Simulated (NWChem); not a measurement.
AlNH3Cl3; SMILES of its parts N.[Al]([Cl])([Cl])[Cl]

```xyz
8

Al     0.0000     0.0000     0.0122
Cl     0.4088    -2.0435     0.4095
Cl    -1.9741     0.6678     0.4096
Cl     1.5653     1.3758     0.4094
N      0.0000     0.0000    -2.0019
H      0.7190     0.6319    -2.3614
H     -0.9067     0.3066    -2.3615
H      0.1879    -0.9386    -2.3613
```
Atoms are numbered in this order, from 1.

STO-3G and 3-21G are far too small for this property and stand as cheap habits. Geometry: optimised at PBE0/def2-SVP.

Problem. List the 4 lowest vertical singlet excitations from PBE/3-21G, TDA (NWChem).

Solution. 
```csv
state,energy (eV),oscillator strength,leading excitation (squared amplitude)
S1,6.36,0.000,HOMO → LUMO (0.99)
S2,6.69,0.008,HOMO−1 → LUMO (0.98)
S3,6.69,0.008,HOMO−2 → LUMO (0.98)
S4,6.95,0.040,HOMO−4 → LUMO (0.49)
```
